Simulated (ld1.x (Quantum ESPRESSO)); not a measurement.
**Building the RRKJ potential for mercury (PBEsol, non-relativistic).**

Input for ld1.x (Quantum ESPRESSO) 7.5:

```
&input
   title='Hg', zed=80., rel=0, dft='PBESOL', iswitch=3,
   config='[Xe] 4f14 5d10 6s2 6p0',
   nld=3, rlderiv=2.20, eminld=-9.0, emaxld=5.0, deld=0.04
 /
 &inputp
   pseudotype=2, tm=.false., lloc=0,
   nlcc=.false.,
   file_pseudopw='Hg.UPF', file_wfcaegen='ae.wfc', file_wfcncgen='nc.wfc', file_beta='beta', file_chi='chi'
 /
3
5P  2  1   6.00   0.00  1.55  1.55  0.0
5D  3  2  10.00   0.00  2.00  2.00  0.0
5S  1  0   2.00   0.00  1.80  1.80  0.0
 &test
   configts(1)='5s2 5p6 5d10 6s2 6p0'
 /
```

Command:

```bash
ld1.x < Hg.in > Hg.out
```

Resulting log (shortened: banner, matrices, multipoles, cross overlaps and the repeated all-electron block are left out):

```
[... start of the log left out ...]
      Wfc   5P  rcut= 1.557  Estimated cut-off energy=       75.65 Ry
      This function has    0 nodes for 0 < r <    1.557

      Wfc   5D  rcut= 2.000  Estimated cut-off energy=       59.21 Ry
      This function has    0 nodes for 0 < r <    2.000

       Warning: n=2, l=0 expected 1 nodes, found 2
       Setting wfc to zero for this iteration
       (This warning will only be printed once per wavefunction)

     ------------------- End of pseudopotential generation -------------------

     Computing logarithmic derivative in   2.19623
     Message from routine compute phi:
     negative determinant

      ld=  -1.074910 f2ae -3.048630 faenor  0.648191

       Warning: n=2, l=1 expected 0 nodes, found 1
       Setting wfc to zero for this iteration
       (This warning will only be printed once per wavefunction)

       Warning: n=3, l=2 expected 0 nodes, found 1
       Setting wfc to zero for this iteration
       (This warning will only be printed once per wavefunction)

       Warning: n=1, l=0 expected 0 nodes, found 1
       Setting wfc to zero for this iteration
       (This warning will only be printed once per wavefunction)

 %%%%%%%%%%%%%%%%%%%%%%%%%%%%%%%%%%%%%%%%%%%%%%%%%%%%%%%%%%%%%%%%%%%%%%%%%%%%%%
     Error in routine run_pseudo (1):
     Errors in PS-KS equation
 %%%%%%%%%%%%%%%%%%%%%%%%%%%%%%%%%%%%%%%%%%%%%%%%%%%%%%%%%%%%%%%%%%%%%%%%%%%%%%

     stopping ...
```

The run stopped because the pseudo-atom solver did not find the valence states with the expected number of nodes, which is the usual sign of a ghost state.

The run took about 0.8 s on one core of a shared server CPU.
